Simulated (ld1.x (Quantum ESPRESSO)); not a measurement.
**Scattering properties, RRKJ potential for Np**

ld1.x (Quantum ESPRESSO) 7.5 input, shortened:

```
&input
   title='Np', zed=93., rel=2, dft='PW91', iswitch=3,
   config='[Rn] 5f4 6d1 7s2 7p0', rel_dist='average'
 /
 &inputp
   pseudotype=2, tm=.false., lloc=0,
   nlcc=.true., new_core_ps=.true., rcore=1.65
 /
4
6P  2  1   6.00   0.00  2.60  2.60  0.0
6D  3  2   1.00   0.00  4.00  4.00  0.0
5F  4  3   4.00   0.00  1.65  1.65  0.0
6S  1  0   2.00   0.00  2.30  2.30  0.0
 &test
   configts(1)='5f4 6s2 6p6 6d1 7s2 7p0'
 /
```

Open shells are filled in proportion to 2j + 1 (rel_dist='average').

Occupied shells without a wave of their own: 7s. They enter only through the test configuration that unscreens the potential, and ld1.x also counts them in the model core charge.

The phase is arctan(r·u′/u) with u = r·R(r), unwrapped; energies in Ry, scanned from -6 to 5 Ry. A pole is an energy at which the radial function vanishes at the test radius. The pseudo phase is shifted by a multiple of π to meet the all-electron one at the reference energy, and phase errors are pseudo minus all-electron; the curves can meet again beyond the range given. Levels narrower than the energy grid can be missing from the lists of poles.

| channel | radius (bohr) | reference energy (Ry) | poles, all-electron | poles, pseudo | unbroken range about the reference energy with phases within 0.05 rad | phase error 1 Ry above the reference energy (rad) |
| --- | --- | --- | --- | --- | --- | --- |
| s | 4.37 | -3.66 | -3.65, 0.21, 3.40 | -3.61, -0.12, 2.22 | below -3.7 | +0.000 |
| p1/2 | 4.37 | -2.30 | -2.29, 0.76, 4.12 | -2.27, 0.96 | not even at the reference energy | -3.140 |
| p3/2 | 4.37 | -1.59 | -1.58, 1.12, 4.72 | -1.55, 1.00, 3.85 | not even at the reference energy | -3.141 |
| d3/2 | 4.37 | -0.19 | -0.01, 2.34 | 0.01, 2.48 | not even at the reference energy | +0.105 |
| d5/2 | 4.37 | -0.16 | 0.07, 2.45 | 0.09, 2.54 | not even at the reference energy | +0.071 |
| f5/2 | 4.37 | -0.35 | -0.34, 1.66, 4.53 | -0.29, 1.61, 4.44 | not even at the reference energy | -3.146 |
| f7/2 | 4.37 | -0.28 | -0.26, 1.68, 4.58 | -0.22, 1.63, 4.47 | not even at the reference energy | -3.152 |

An occupied level of the Bessel-basis test differs from the generator's by 1.03 Ry, so cutoffs and ghosts were not judged. The potential misses its own reference levels by up to 1.5 eV, so it is not fit for use. ld1.x takes every shell without a wave as core, so the model core holds the 7s electrons as well and exchange and correlation see them twice. This cancels in the reference configuration, but the file is broken for other ones, and its errors say nothing about a proper core correction.

Phases in the d3/2 channel:

```json
{"E (Ry)": "-6.00", "all-electron": "1.476", "pseudo": "1.476"}
{"E (Ry)": "-5.74", "all-electron": "1.474", "pseudo": "1.474"}
{"E (Ry)": "-5.48", "all-electron": "1.472", "pseudo": "1.472"}
{"E (Ry)": "-5.22", "all-electron": "1.470", "pseudo": "1.470"}
{"E (Ry)": "-4.96", "all-electron": "1.467", "pseudo": "1.467"}
{"E (Ry)": "-4.70", "all-electron": "1.464", "pseudo": "1.464"}
{"E (Ry)": "-4.44", "all-electron": "1.461", "pseudo": "1.461"}
{"E (Ry)": "-4.18", "all-electron": "1.457", "pseudo": "1.457"}
{"E (Ry)": "-3.92", "all-electron": "1.454", "pseudo": "1.454"}
{"E (Ry)": "-3.66", "all-electron": "1.449", "pseudo": "1.449"}
{"E (Ry)": "-3.40", "all-electron": "1.444", "pseudo": "1.445"}
{"E (Ry)": "-3.14", "all-electron": "1.439", "pseudo": "1.439"}
{"E (Ry)": "-2.88", "all-electron": "1.433", "pseudo": "1.433"}
{"E (Ry)": "-2.62", "all-electron": "1.426", "pseudo": "1.426"}
{"E (Ry)": "-2.36", "all-electron": "1.418", "pseudo": "1.418"}
{"E (Ry)": "-2.10", "all-electron": "1.408", "pseudo": "1.408"}
{"E (Ry)": "-1.84", "all-electron": "1.396", "pseudo": "1.396"}
{"E (Ry)": "-1.58", "all-electron": "1.380", "pseudo": "1.381"}
{"E (Ry)": "-1.32", "all-electron": "1.359", "pseudo": "1.360"}
{"E (Ry)": "-1.06", "all-electron": "1.328", "pseudo": "1.330"}
{"E (Ry)": "-0.80", "all-electron": "1.276", "pseudo": "1.279"}
{"E (Ry)": "-0.54", "all-electron": "1.150", "pseudo": "1.160"}
{"E (Ry)": "-0.28", "all-electron": "0.096", "pseudo": "0.279"}
{"E (Ry)": "-0.02", "all-electron": "-1.555", "pseudo": "-1.530"}
{"E (Ry)": "0.24", "all-electron": "-1.749", "pseudo": "-1.734"}
{"E (Ry)": "0.50", "all-electron": "-1.905", "pseudo": "-1.881"}
{"E (Ry)": "0.76", "all-electron": "-2.231", "pseudo": "-2.152"}
{"E (Ry)": "1.02", "all-electron": "-3.397", "pseudo": "-3.102"}
{"E (Ry)": "1.28", "all-electron": "-4.274", "pseudo": "-4.172"}
{"E (Ry)": "1.54", "all-electron": "-4.506", "pseudo": "-4.464"}
{"E (Ry)": "1.80", "all-electron": "-4.607", "pseudo": "-4.580"}
{"E (Ry)": "2.06", "all-electron": "-4.666", "pseudo": "-4.645"}
{"E (Ry)": "2.32", "all-electron": "-4.709", "pseudo": "-4.690"}
{"E (Ry)": "2.58", "all-electron": "-4.746", "pseudo": "-4.726"}
{"E (Ry)": "2.84", "all-electron": "-4.782", "pseudo": "-4.759"}
{"E (Ry)": "3.10", "all-electron": "-4.824", "pseudo": "-4.794"}
{"E (Ry)": "3.36", "all-electron": "-4.883", "pseudo": "-4.839"}
{"E (Ry)": "3.62", "all-electron": "-4.990", "pseudo": "-4.908"}
{"E (Ry)": "3.88", "all-electron": "-5.285", "pseudo": "-5.055"}
{"E (Ry)": "4.14", "all-electron": "-6.609", "pseudo": "-5.646"}
{"E (Ry)": "4.40", "all-electron": "-7.448", "pseudo": "-7.230"}
{"E (Ry)": "4.66", "all-electron": "-7.640", "pseudo": "-7.598"}
{"E (Ry)": "4.92", "all-electron": "-7.720", "pseudo": "-7.711"}
```

Time and hardware: the calculation behind this took 11 s of wall time on one thread (processor not recorded).
